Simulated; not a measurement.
Species: the carbon ion C+. Configuration: 1s1.75 2s2 2p1.25 (fractional occupations, a model configuration).

Method: Dirac Kohn-Sham, PBE, spin-unpolarised, spherical densities, finite nucleus; open shells fill j = l - 1/2 first; Fermi nuclear charge, rms radius 2.4702 fm; computed with a radial shooting solver on a logarithmic mesh with Libxc functionals.

Energy parts (eV):
total: -947.529
kinetic: 945.429
electron-nucleus: -2151.245
Hartree: 378.413
exchange-correlation: -120.126

Orbitals (lengths in bohr, moments of r in powers of bohr; r(90%) holds 90 % of the orbital's charge):
orbital,occ.,eigenvalue (eV),<r>,<r^4>,r(90%),small-component weight
1s1/2,1.75,-300.6988,0.2669,0.02441,0.478,4.34e-04
2s1/2,2,-26.8612,1.423,10.74,2.24,5.38e-05
2p1/2,1.25,-18.0939,1.437,14.67,2.41,4.55e-05
2p3/2,0,-18.0802,1.437,14.70,2.41,4.55e-05

The highest occupied level is 2p1/2 at -18.094 eV. The electron density at the nucleus is 118.9 e/bohr^3. Summed over all electrons, <r^2> = 8.240 bohr^2, which gives a Langevin (diamagnetic) susceptibility term of -6.53 x 10^-6 cm^3/mol. The density falls to 0.001 e/bohr^3 at r = 3.15 bohr.

Run time: the calculation behind this took 0.04 s of wall time on one thread (processor not recorded).
